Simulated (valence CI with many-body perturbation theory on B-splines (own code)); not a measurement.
Values are calculated unless marked as measured or tabulated.
**Sg93+: input, log and results**

The program does CI of the valence electrons with many-body perturbation theory for a frozen closed Dirac-Fock core.

Command, and the settings that its task file holds:

```sh
python run_cv.py task.json out
```

```
atom Sg  Z=106  mass_number=269  rms_radius_fm=5.9666
core [Ne]
valence 3s2 3p2
avg = 1
basis = S
breit = 1
cap = 10000
capref = 1200
cscale = 1
de = 0.0
dress = 0
eps = 2e-08
extrap = 1
h = 0.27
hh = 1
l2 = 3
lcore = 6
maxit = 60
n2 = 5
natural = 1
nlev = 21
nno = [3, 3, 3, 2, 1]
nroot = 26
nsp = [3, 3, 2, 1, 0]
pt2 = 1
qed = 1
rpa = 1
s1 = 1
s2 = 1
s3 = 1
screen = 1
tol = 2e-05
whole = 1
```

(1) What became of the run, and why?

Answers

(1) It gave no result: the electrons of core and valence do not add up to the charge. The program said: "core and valence hold 14 electrons, the ion has 13".
